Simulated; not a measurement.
Species: H2GeOCl, charge 0, doublet. H2GeOCl (SMILES [OH][GeH][Cl], doublet).
B3LYP-D3(BJ)/def2-TZVP minimum from the program:
```
Ge
O 1 1.7875
H 2 0.9645 1 113.62
H 1 1.5625 2 103.80 3 -157.62
Cl 1 2.1961 4 108.23 2 -114.21
```
Charge 0, spin multiplicity 2.

Total energies in hartree. UHF or UKS for unpaired electrons; spin-orbit terms are left out. Correlated methods leave the cores frozen (noble-gas shells, and filled d and f shells in the p block). No relativity. For partners of very few electrons the exact lower level stands in for a higher one.

```csv
species,HF/def2-TZVPP,CCSD(T)/def2-TZVPP,HF/def2-QZVPP,CCSD(T)/def2-QZVPP,CCSD(T)/def2-SVP,CCSDT(Q)/def2-SVP
"1: H2GeOCl (SMILES [OH][GeH][Cl], doublet)",-2610.98355,-2611.56214,-2611.04233,-2611.66686,-2610.89478,-2610.89687
2: Ge (triplet),-2075.32100,-2075.38759,-2075.36298,-2075.43218,-2075.11580,-2075.11612
3: O (triplet),-74.81563,-74.97674,-74.81863,-74.99407,-74.83747,-74.83766
4: Cl (doublet),-459.47685,-459.66464,-459.48954,-459.69535,-459.44599,-459.44629
5: H (doublet),-0.49981,-0.49981,-0.49998,-0.49998,-0.49928,-0.49928
```

Task: Work out the atomisation energy (electronic, to ground-state atoms) in kcal/mol: take Hartree-Fock from def2-QZVPP, extrapolate the CCSD(T) correlation energy as X^-3 (X = 3, 4), and add CCSDT(Q) - CCSD(T) in def2-SVP. 1 hartree = 627.51 kcal/mol.

Result: 
Species 1: correlation (64·(-0.62453) - 27·(-0.57859))/37 = -0.65805; step -0.00209; E1 = -2611.04233 + (-0.65805) + (-0.00209) = -2611.70247
Species 2: correlation (64·(-0.06920) - 27·(-0.06659))/37 = -0.07110; step -0.00032; E2 = -2075.36298 + (-0.07110) + (-0.00032) = -2075.43440
Species 3: correlation (64·(-0.17544) - 27·(-0.16111))/37 = -0.18590; step -0.00019; E3 = -74.81863 + (-0.18590) + (-0.00019) = -75.00472
Species 4: correlation (64·(-0.20581) - 27·(-0.18779))/37 = -0.21896; step -0.00030; E4 = -459.48954 + (-0.21896) + (-0.00030) = -459.70880
Species 5: correlation (64·(0.00000) - 27·(0.00000))/37 = 0.00000; step +0.00000; E5 = -0.49998 + (0.00000) + (+0.00000) = -0.49998
-1·E1 +1·E2 +1·E3 +1·E4 +2·E5 = 0.55459 hartree = 348.0 kcal/mol.
